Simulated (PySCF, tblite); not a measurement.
Structures optimised with GFN2-xTB, isolated species. One conformer each, none proved a minimum here. Atom numbers follow the mapped SMILES.

**Question.** Rank these C–P bonds from shortest to longest.
A. C3–P11 in `[CH:1]#[C:2][c:3]1[cH:4][c:5]([CH2:6][CH3:7])[p:8][c:9]([F:10])[p:11]1` with C4–C5–C6–C7 85°
B. C2–P3 in `[CH:1]#[C:2][P:3]([PH2:4])[c:5]1[cH:6][cH:7][c:8]([F:9])[cH:10][cH:11]1` with C2–P3–P4–H 68° and 160°, C2–P3–C5–C6 -44°
C. C2–P3 in `[CH2:1]=[CH:2][P@:3](=[O:4])([O-:5])[C:6]1=[CH:7][CH2:8][CH2:9][CH2:10]1` (charge -1) with C1–C2–P3–O4 11°, C2–P3–C6–C7 114°, C6–C7–C8–C9 10°, C7–C8–C9–C10 -16°, C8–C9–C10–C6 17°, P3–C6–C10–C9 174°

**Answer.** A (1.753 Å), B (1.765 Å), C (1.844 Å).

- 1.753 Å: aromatic, ends: substituted aromatic carbon; phosphorus bonded to 2 C, in a 6-membered ring
- 1.765 Å: drawn single, alkyne carbon to three-coordinate phosphorus
- 1.844 Å: drawn single, alkene CH carbon to phosphoryl phosphorus

**Question.** Order the C–C distances, shortest first.
A. C9–C10 in `[CH2:1]=[CH:2][P@:3](=[O:4])([O-:5])[C:6]1=[CH:7][CH2:8][CH2:9][CH2:10]1` (charge -1) with C1–C2–P3–O4 11°, C2–P3–C6–C7 114°, C6–C7–C8–C9 10°, C7–C8–C9–C10 -16°, C8–C9–C10–C6 17°, P3–C6–C10–C9 174°
B. C1–C2 in `[CH2:1]=[C:2]([CH3:3])[C@@:4]1([Cl:5])[C@@H:6]2[C@@H:7]([Cl:8])[C@H:9]12` with C1–C2–C4–Cl5 -105°
C. C1–C2 in `[CH:1]#[C:2][c:3]1[cH:4][c:5]([CH2:6][CH3:7])[p:8][c:9]([F:10])[p:11]1` with C4–C5–C6–C7 85°
D. C4–C5 in `[CH3:1][S:2]/[CH:3]=[C:4](/[CH2:5][F:6])[CH:7]([F:8])[F:9]` with C1–S2–C3–C4 180°, C3–C4–C5–F6 0°, C3–C4–C7–F8 -121°
E. C10–C11 in `[CH:1]#[C:2][P:3]([PH2:4])[c:5]1[cH:6][cH:7][c:8]([F:9])[cH:10][cH:11]1` with C2–P3–P4–H 68° and 160°, C2–P3–C5–C6 -44°

**Answer.** C (1.202 Å), B (1.324 Å), E (1.382 Å), D (1.504 Å), A (1.539 Å).

- 1.202 Å: drawn triple, terminal alkyne carbon to alkyne carbon
- 1.324 Å: drawn double, terminal =CH2 carbon to fully substituted alkene carbon
- 1.382 Å: aromatic, both ends aromatic CH carbon, in a 6-membered ring
- 1.504 Å: drawn single, fully substituted alkene carbon to sp3 C–F carbon
- 1.539 Å: drawn single, ring CH2 carbon to allylic carbon, in a 5-membered ring

The numbers are calculated, not measured.

Timing: 4 of the runs behind this (inputs of 16 to 18 atoms) took 2.2 to 28 s of wall time each, on one thread of various AMD EPYC, Arm Neoverse and Intel Xeon processors. The hosts were shared, so the times are rough.
